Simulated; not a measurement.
W3+, 71 electrons, occupied as [Kr] 4d10 4f14 5s1 5p6 5d3 6p1 (not the ground configuration).

All-electron calculation, Dirac Kohn-Sham, BLYP, spin-unpolarised, spherical densities, finite nucleus; open shells fill j = l - 1/2 first; Fermi nuclear charge, rms radius 5.3658 fm. Program: a radial shooting solver on a logarithmic mesh with Libxc functionals.

Energy parts (eV):
part                       energy
total                  -439716.34
kinetic                 495178.62
electron-nucleus      -1095500.95
Hartree                 169442.15
exchange-correlation     -8836.16

Orbitals (lengths in bohr, moments of r in powers of bohr; r(max) is where P^2 peaks):
orbital  occ.  eigenvalue (eV)   <1/r>   r(max)       <r^4>  small-component weight
1s1/2       2        -69417.68   87.04  0.01146   5.821e-07                7.79e-02
2s1/2       2        -12005.38   21.18  0.06587  0.00008709                1.76e-02
2p1/2       2        -11485.31   21.16  0.04896  0.00005243                1.77e-02
2p3/2       4        -10132.15   17.77  0.05579  0.00007639                1.60e-02
3s1/2       2        -2793.471   7.775   0.1855    0.003219                5.81e-03
3p1/2       2        -2561.172   7.693   0.1737    0.002840                5.75e-03
3p3/2       4        -2268.584   6.817   0.1877    0.003753                5.26e-03
3d3/2       4        -1876.284   6.711   0.1470    0.002548                5.14e-03
3d5/2       6        -1812.642   6.505   0.1509    0.002774                5.01e-03
4s1/2       2        -605.9709   3.268   0.4211     0.07576                1.91e-03
4p1/2       2        -509.5292   3.158   0.4208     0.08276                1.82e-03
4p3/2       4        -441.6983   2.853   0.4504      0.1095                1.63e-03
4d3/2       4        -283.0218   2.639   0.4471      0.1407                1.44e-03
4d5/2       6        -270.5195   2.566   0.4564      0.1537                1.39e-03
5s1/2       1        -114.9181   1.282   0.9583       2.264                4.40e-04
5p1/2       2         -85.7280   1.160    1.024       3.356                3.69e-04
5p3/2       4         -75.2724   1.056    1.104       4.576                3.20e-04
4f5/2       6         -71.7932   2.111   0.4258      0.4491                9.89e-04
4f7/2       8         -69.5349   2.081   0.4308      0.4798                9.68e-04
5d3/2       3         -36.3683  0.7828    1.369       16.09                1.81e-04
5d5/2       0         -35.2684  0.7617    1.404       17.72                1.73e-04
6p1/2       1         -24.0548  0.4419    2.634       125.4                6.94e-05
6p3/2       0         -22.4177  0.4137    2.821       159.2                6.28e-05

The highest occupied level is 6p1/2 at -24.055 eV. The configuration is held as typed, so some empty levels lie below it. The density falls to 0.001 e/bohr^3 at r = 4.00 bohr.

The run behind this needed 0.24 s on one thread (processor not recorded).
